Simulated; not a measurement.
Reaction (cleavage of the B–B bond): `BB1CO1` + `[SiH3][SiH2]N[SiH2]Cl` → `BN([SiH2][SiH3])[SiH2]Cl` + `B1CO1`

Computed with an electronic-structure code on PBE0-D4/def2-TZVP structures; ΔE is electronic, products minus reactants. CBS: MP2 limit from def2 TZ/QZ plus the TZ coupled-cluster correction, frozen cores. Functionals use def2-TZVPP. B3LYP here is the variant with VWN-RPA as its local correlation; programs differ in this. One conformer a species, not always the lowest.

| level | ΔE (kcal/mol) | difference from CCSD(T)/CBS |
| --- | --- | --- |
| PBE-D4 | -27.2 | 3.1 |
| PBE0-D4 | -27.9 | 2.4 |
| ωB97X-V | -28.9 | 1.4 |
| ωB97M-V | -30.3 | 0.0 |
| B3LYP | -27.7 | 2.6 |
| MP2/def2-TZVPP | -32.3 | -2.0 |
| SCS-MP2/def2-TZVPP | -31.7 | -1.4 |
| CCSD/def2-TZVPP | -30.0 | 0.3 |
| HF/def2-QZVPP | -28.7 | 1.6 |
| CCSD/CBS(def2) | -29.6 | 0.7 |
| CCSD(T)/CBS | -30.3 | 0 |

Largest T1 diagnostic among the species: 0.016.

From PBE to PBE0 (25 % exact exchange), in def2-TZVPP and without D4, ΔE moves by −0.9 kcal/mol. The D4 term adds −1.7 kcal/mol with B3LYP and −1.0 kcal/mol with PBE0; it sums over pairs of atoms, weighted by their polarisabilities, and B3LYP, whose exchange is more repulsive, gets the larger term.

CCSD(T)/CBS has its own doubt, a few kJ/mol and more with outer-core shells, so smaller differences from it don't rank the levels.

Wall-clock times of runs on species here (6 to 15 atoms): PBE-D4/def2-TZVPP single point (4 runs), 1.2 to 5.5 s each on 2 to 4 threads, plus one NVIDIA H100 GPU for one of the runs; PBE0-D4/def2-TZVP vibrational analysis (3 runs), 29 s to 6.3 min each on 2 to 4 threads. They ran on AMD EPYC 7R13 or Arm Neoverse V1 (where recorded). Some hosts and some GPUs were shared, so the times are rough. The program was a development build.
